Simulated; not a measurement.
All-electron atom: Th in [Rn] 5f1 6d2 7s1 (not the ground configuration).

Calculated with a radial shooting solver on a logarithmic mesh with Libxc functionals: scalar-relativistic Kohn-Sham, r2SCAN, spin-polarised, spherical densities, finite nucleus; open shells are filled with parallel spins first (spin-orbit coupling, left out, can overturn this in heavy ions); meta-GGA in the generalised Kohn-Sham scheme; Fermi nuclear charge, rms radius 5.7848 fm.

Energy parts (hartree):
part                       energy
total                 -26436.5908
kinetic                30783.2665
electron-nucleus      -66654.7379
Hartree                 9888.9696
exchange-correlation    -454.0889

Orbitals (lengths in bohr, moments of r in powers of bohr; r(90%) holds 90 % of the orbital's charge):
orbital,occ.,eigenvalue (hartree),r(90%)
1s up,1,-4043.589,0.0261
1s down,1,-4043.589,0.0261
2s up,1,-751.0040,0.0924
2s down,1,-751.0029,0.0924
2p up,3,-628.7370,0.0897
2p down,3,-628.7361,0.0897
3s up,1,-188.6086,0.224
3s down,1,-188.6052,0.224
3p up,3,-154.3385,0.234
3p down,3,-154.3350,0.234
3d up,5,-123.4389,0.220
3d down,5,-123.4358,0.220
4s up,1,-47.58537,0.474
4s down,1,-47.58280,0.474
4p up,3,-36.33728,0.514
4p down,3,-36.33532,0.514
4d up,5,-24.58454,0.548
4d down,5,-24.58217,0.548
4f up,7,-12.02247,0.576
4f down,7,-12.01860,0.576
5s up,1,-10.37042,0.988
5s down,1,-10.35750,0.988
5p up,3,-6.95504,1.12
5p down,3,-6.93766,1.12
5d up,5,-3.22947,1.36
5d down,5,-3.20636,1.36
5f up,1,-0.01456,3.37
6s up,1,-1.60057,2.23
6s down,1,-1.57061,2.22
6p up,3,-0.79426,2.81
6p down,3,-0.75058,2.75
6d up,2,-0.08785,5.45
7s up,1,-0.16204,6.09

The highest occupied level is 5f up at -0.396 eV. The density falls to 0.001 e/bohr^3 at r = 5.33 bohr.

Run time: the calculation behind this needed 0.38 s of wall time on one thread (processor not recorded).
